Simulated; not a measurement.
Reactions of CHBrFI, SMILES `FC(Br)I`.

Gas-phase electronic energies from the program, PBE0-D4/def2-TZVP geometries. CBS: MP2 limit from def2 TZ/QZ plus the TZ coupled-cluster correction, frozen cores. This one scheme is used for every species, atoms too. Functionals use def2-TZVPP. Open shells (•) are unrestricted, without spin–orbit coupling. Spin–orbit coupling would lower the free atoms: a little for F; clearly for Br; strongly for I. Elements past krypton have def2 core potentials. Bonds to Br, I are less sure, by a few kJ/mol each and by 10 to 20 or more in all where they break to atoms, as the def2 sets lack core-valence functions. Scalar relativity is left out up to krypton.

| reaction | revPBE-D4 (kJ/mol) | HF/CBS(def2) (kJ/mol) |
| --- | --- | --- |
| `FC(Br)I` + H₂ → `BrCI` + H–F | -93 | -127 |
| `FC(Br)I` + H–F → `FC(F)I` + HBr | -8 | -36 |
| `FC(Br)I` + H₂ → `FCBr` + HI | -67 | -124 |
| `FC(Br)I` + H–F → `FC(F)Br` + HI | -7 | -44 |
| `FC(Br)I` → Br• + `F[CH]I`• | 285 | 144 |
| `FC(Br)I` → `BrI` + `[CH]F` | 335 | 249 |
| `FC(Br)I` → `F[CH]Br`• + I• | 235 | 93 |
| `FC(Br)I` + H₂ → `FCI` + HBr | -71 | -121 |
| `FC(Br)I` + HI → `BrC(I)I` + H–F | -17 | 6 |
| `FC(Br)I` → `Br[CH]I`• + F• | 447 | 264 |

Q: Give the CCSD(T)/CBS values in the same order. (Estimate.)

A: The calculation gave: -119, -2, -79, 0, 303, 322, 253, -85, -38, 455 kJ/mol.

Largest T1 diagnostic: 0.018, for `[CH]F`.

Wall times of runs on species here (2 to 5 atoms): revPBE-D4/def2-TZVPP single point (16 runs), 0.1 to 3.1 s each; PBE0-D4/def2-TZVP vibrational analysis (16 runs), 0.15 s to 2.7 min each. They ran on 2 to 4 threads of various AMD EPYC, Arm Neoverse and Intel Xeon processors (where recorded). Some hosts were shared, so the times are rough. The program was a development build.
